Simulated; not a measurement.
Values are calculated unless marked as measured or tabulated.
The hassium ion Hs10+, configuration [Rn] 5f12.

Level of theory: Dirac Kohn-Sham, BLYP, spin-unpolarised, spherical densities, finite nucleus; open shells fill j = l - 1/2 first; Fermi nuclear charge, rms radius 5.97 fm (estimated from 0.836 A^(1/3) + 0.57 fm) (a radial shooting solver on a logarithmic mesh with Libxc functionals).

Energy parts (hartree):
part                        energy
total                  -42836.7125
kinetic                 58826.5476
electron-nucleus      -115905.1645
Hartree                 14890.2204
exchange-correlation     -648.3160

Orbitals (lengths in bohr, moments of r in powers of bohr; r(max) is where P^2 peaks; r(90%) holds 90 % of the orbital's charge):
orbital  occ.  eigenvalue (hartree)  r(90%)    r(max)  small-component weight
1s1/2       2             -6381.383  0.0199  0.005810                1.88e-01
2s1/2       2             -1278.404  0.0695   0.03715                4.59e-02
2p1/2       2             -1243.580  0.0589   0.02481                4.64e-02
2p3/2       4             -918.9545  0.0759   0.03611                3.60e-02
3s1/2       2             -343.0929   0.169    0.1064                1.61e-02
3p1/2       2             -326.2493   0.161   0.09709                1.61e-02
3p3/2       4             -248.4262   0.192    0.1191                1.30e-02
3d3/2       4             -221.9769   0.171   0.09030                1.29e-02
3d5/2       6             -208.0721   0.179   0.09579                1.22e-02
4s1/2       2             -99.94998   0.351    0.2355                6.19e-03
4p1/2       2             -91.81926   0.349    0.2299                6.11e-03
4p3/2       4             -69.97111   0.407    0.2705                4.92e-03
4d3/2       4             -57.25822   0.405    0.2566                4.69e-03
4d5/2       6             -53.59395   0.420    0.2673                4.43e-03
4f5/2       6             -36.87434   0.405    0.2197                4.09e-03
4f7/2       8             -35.81274   0.412    0.2243                3.98e-03
5s1/2       2             -29.12659   0.686    0.4717                2.29e-03
5p1/2       2             -25.57164   0.705    0.4773                2.19e-03
5p3/2       4             -19.47031   0.821    0.5546                1.71e-03
5d3/2       4             -14.26387   0.890    0.5766                1.48e-03
5d5/2       6             -13.37245   0.926    0.5990                1.39e-03
6s1/2       2              -9.25058    1.38    0.9396                6.88e-04
6p1/2       2              -7.97667    1.48    0.9877                6.12e-04
5f5/2       6              -7.29532    1.14    0.6552                9.82e-04
5f7/2       6              -7.11465    1.16    0.6678                9.47e-04
6p3/2       4              -6.60961    1.72     1.156                4.63e-04
6d3/2       0              -4.96157    2.02     1.322                3.46e-04
6d5/2       0              -4.79570    2.09     1.373                3.27e-04
7s1/2       0              -4.32252    2.60     1.850                2.35e-04

The highest occupied level is 6p3/2 at -179.86 eV. Summed over all electrons, <r^2> = 29.53 bohr^2, which gives a Langevin (diamagnetic) susceptibility term of -23.4 x 10^-6 cm^3/mol. The density falls to 0.001 e/bohr^3 at r = 2.49 bohr. For comparison, the ionisation energy in NIST's Atomic Spectra Database is 206 eV (theoretical). In exact Kohn-Sham theory the highest level is minus the ionisation energy, but local and semilocal functionals leave it too shallow, through self-interaction and a potential that decays too fast; potentials with the right tail come closer.

Beside tabulated values, note that spin-unpolarised runs miss the spin-polarisation part of the exchange energy of open shells.

The run behind this needed 0.18 s (wall time) on one thread (processor not recorded).
